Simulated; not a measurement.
`O[CH](F)[GeH3]`. The species carries charge 0 and has multiplicity 1.

```
atom    x (Å)    y (Å)    z (Å)
  O1   0.3810   1.3076   0.9325
  C2  -0.4593   0.6000   0.1055
  F3  -1.6345   0.2784   0.7807
 Ge4   0.4541  -1.0818  -0.4345
  H5   0.0120   2.1832   1.0933
  H6  -0.7790   1.1927  -0.7613
  H7  -0.5288  -1.9192  -1.2649
  H8   0.8715  -1.8366   0.8320
  H9   1.6829  -0.7244  -1.2833
```

Q: List the harmonic frequencies (cm⁻¹, unscaled) at PBE0-D4/def2-TZVP. (An estimate is asked.)

A: the program gave: 98, 208, 259, 366, 468, 558, 574, 693, 810, 873, 879, 1007, 1151, 1205, 1350, 1418, 2163, 2171, 2185, 3022, 3812.

Q: Is this a minimum?

A: Yes, all 21 modes are real.

Q: Give the ideal-gas thermochemistry at 298.15 K and 1 bar (rigid rotor, harmonic oscillator; point group C1, symmetry number 1).

A: Zero-point energy 151.1 kJ/mol; H(298) − E = 169.2 kJ/mol; entropy 325.3 J/(mol·K), of which translation 169.0, rotation 109.6, vibration 46.6; G(298) − E = 72.3 kJ/mol. Modes under 100 cm⁻¹ are hindered rotations or soft bends, so the harmonic entropy is rough.

Q: And at 400, 500, 600, 800 and 1000 K?

A: 
```csv
T (K),H − E (kJ/mol),S (J/mol/K),G − E (kJ/mol)
400,179.6,355.2,37.6
500,191.5,381.5,0.7
600,204.6,405.5,-38.7
800,233.9,447.5,-124.1
1000,266.1,483.3,-217.2
```

Wall-clock times of runs on this molecule (9 atoms): PBE0-D4/def2-TZVP relaxation, 13 s; PBE0-D4/def2-TZVP vibrational analysis, 46 s. They ran on 4 threads of Intel Xeon 6975P-C. The hosts were shared, so the times are rough. The program was a development build.
